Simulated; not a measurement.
`CB[Te][AlH2]` + `OC=S` → `[AlH2][O]C=S` + `CB[TeH]` at 700 K and 1 bar (ligand exchange at the Al–Te bond).

Isolated molecules relaxed with PBE0-D4/def2-TZVP; ΔE leaves out vibrations. CCSD(T)/CBS adds triple-zeta CCSD(T) − MP2 to the extrapolated MP2 energy (def2 sets, frozen cores). This one scheme is used for every species. def2 core potentials past Kr. For Te outer-core shells are correlated without core-valence functions, which leaves a few kJ/mol of doubt a bond. One conformer a species, not always the lowest.

```tsv
species	CCSD(T)/CBS energy (Eh)	H − E (kJ/mol)	S (J/(mol·K))
`CB[Te][AlH2]`	-576.23333	245.3	487.0
`OC=S`	-512.17609	119.7	313.4
`[AlH2][O]C=S`	-754.82851	150.6	411.0
`CB[TeH]`	-333.59211	203.9	394.8
```

H − E and S are ideal-gas, rigid-rotor, harmonic terms from PBE0-D4/def2-TZVP, for one conformer and one mirror image of each species. 1 Eh = 2625.50 kJ/mol, R = 8.31446 J/(mol·K).

By hand: ΔE, ΔH, ΔS and ΔG.

ΔE = (-754.82851) + (-333.59211) − (-576.23333) − (-512.17609) = -0.01120 Eh = -29.4 kJ/mol. Δ(H − E) = 150.6 + 203.9 − 245.3 − 119.7 = -10.5, so ΔH = -39.9 kJ/mol. ΔS = 411.0 + 394.8 − 487.0 − 313.4 = 5.4 J/(mol·K). ΔG = -39.9 − 700 × (5.4)/1000 = -43.7 kJ/mol.

By hand: the equilibrium constant, and the temperature at which ΔG would vanish if ΔH and ΔS stayed fixed.

log₁₀ K = −ΔG/(RT ln 10) = 3.3. ΔH and −TΔS have one sign here, so there is no such temperature.

The number of gas molecules stays the same, so ΔS is small and ΔH decides. A doubt of 5 kJ/mol in ΔE shifts log₁₀ K by 0.4 here. Other conformers and mirror images would add mixing entropy, several J/(mol·K) or more a flexible species. These are equilibria of isolated gas molecules and say nothing of rates. Largest T1 diagnostic: 0.018 (customary marks: 0.02 for closed shells, 0.045 for open ones).

ΔS is within the doubt of such terms, so its sign, and with it that verdict, could turn.

Wall-clock times of runs on species here (5 to 10 atoms): PBE0-D4/def2-TZVP relaxation (4 runs), 11 to 23 s each; PBE0-D4/def2-TZVP vibrational analysis (4 runs), 22 s to 2.7 min each. They ran on 2 to 4 threads of various AMD EPYC and Intel Xeon processors (where recorded). Some hosts were shared, so the times are rough. The program was a development build.
